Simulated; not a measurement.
Q: Charge is removed step by step from the 2s down level of O, starting from [He] 2s(up 1, down 1) 2p4. Calculated with a radial shooting solver on a logarithmic mesh with Libxc functionals: non-relativistic Kohn-Sham, PBEsol, spin-polarised, spherical densities, point nucleus; open shells are filled with parallel spins first. At the starting occupation the eigenvalue is -21.779 eV. Estimate the energy to remove one whole electron from this level, the eigenvalue at the end, and how far E(n) bends from a straight line.

A: Delta-SCF 28.497 eV; final eigenvalue -35.437 eV; the deviation from the straight line is -1.714 eV at 0.5 electron removed, the largest on the grid computed. Slater's transition state (half an electron removed) gives 28.442 eV. Integrating minus the eigenvalue over the occupation (Janak's theorem) gives 28.497 eV. The mean slope of the eigenvalue, de/dn, is 13.7 eV per electron.

Cost: 11 timed runs behind this took 0.07 to 0.08 s of wall time each (median 0.07 s), on one thread (processor not recorded).
